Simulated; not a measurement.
Bk3+, configuration [Rn] 5f6.5 7p1.5 (fractional occupations, a model configuration). All-electron calculation, scalar-relativistic Kohn-Sham, r2SCAN, spin-unpolarised, spherical densities, finite nucleus; meta-GGA in the generalised Kohn-Sham scheme; Fermi nuclear charge, rms radius 5.82 fm (estimated from 0.836 A^(1/3) + 0.57 fm). Program: a radial shooting solver on a logarithmic mesh with Libxc functionals.

Unscreened Slater integrals over Kohn-Sham orbitals (cm^-1).

| integral | value |
|---|---|
| F0(7p,7p) | 54429 |
| F2(7p,7p) | 30851 |
| F0(7p,5f) | 69051 |
| F2(7p,5f) | 13372 |
| G2(7p,5f) | 3366.6 |
| G4(7p,5f) | 3088.8 |
| F0(7p,6p) | 66766 |
| F2(7p,6p) | 18836 |
| G0(7p,6p) | 3218.3 |
| G2(7p,6p) | 4587.2 |
| F0(7p,6s) | 68108 |
| G1(7p,6s) | 5836.3 |
| F0(5f,5f) | 181630 |
| F2(5f,5f) | 91199 |
| F4(5f,5f) | 59852 |
| F6(5f,5f) | 44049 |
| F0(5f,6p) | 143380 |
| F2(5f,6p) | 63500 |
| G2(5f,6p) | 39666 |
| G4(5f,6p) | 29880 |
| F0(5f,6s) | 163010 |
| G3(5f,6s) | 49968 |
| F0(6p,6p) | 126570 |
| F2(6p,6p) | 69702 |
| F0(6p,6s) | 137130 |
| G1(6p,6s) | 85987 |
| F0(6s,6s) | 152460 |

Derived for the open shells (J is the average intra-shell exchange parameter used in DFT+U). 5f: F4/F2 = 0.656, F6/F2 = 0.483, J = (286 F2 + 195 F4 + 250 F6)/6435 = 7578 cm^-1. 7p: J = F2/5 = 6170 cm^-1.

The run behind this needed 0.17 s (wall time) on one thread (processor not recorded).
